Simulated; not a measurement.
Pulling on the Sn1–H2 bond in H2Sn (SMILES [SnH2]) (multiplicity 1 held, fragments rigid). Energies count from the point at 1.780 Å.
Geometry at that point (charge 0, multiplicity 1):
```xyz
3

Sn     0.007    -0.001     0.048
H     -0.175    -1.251    -1.207
H     -0.154     1.279    -1.180
```

Restricted levels (R-, RO-) in cc, def2 and unpolarised 6-31G sets keep to the state of the molecule at rest. U- levels take the lowest unrestricted solution at each point, which mixes spins at long bonds. Curves can end on different states.

Cores are frozen in the correlated methods. Filled d and f shells under p-block atoms count as core.

The values were computed with an electronic-structure code.  In def2 rows elements past Kr take small-core potentials, without spin–orbit coupling.

Task: One of these levels gives 95.63 kcal/mol for the energy at R = 5.697 Å. Which?
(A) R-SCS-MP2/def2-TZVPP
(B) R-r2SCAN/def2-TZVPP
(C) U-r2SCAN/def2-TZVPP
(D) R-CCSD/def2-TZVPP

Result: B, R-r2SCAN/def2-TZVPP. The others give 64.80 (U-r2SCAN/def2-TZVPP), 86.25 (R-SCS-MP2/def2-TZVPP), 72.54 (R-CCSD/def2-TZVPP). With the bond stretched this far, coupled cluster on a closed-shell reference ends too high or turns over, which is a failure of the method: the R-CCSD value, like the other restricted ones, is not the bond's true energy.

Doubts at one or more of the structures used: a restricted determinant that unrestricted orbitals would lower (R-r2SCAN/def2-TZVPP, R-SCS-MP2/def2-TZVPP, R-CCSD/def2-TZVPP); a spin-contaminated determinant (U-r2SCAN/def2-TZVPP); other coupled-cluster roots lie near (R-CCSD/def2-TZVPP); T1 above 0.05 (R-CCSD/def2-TZVPP).
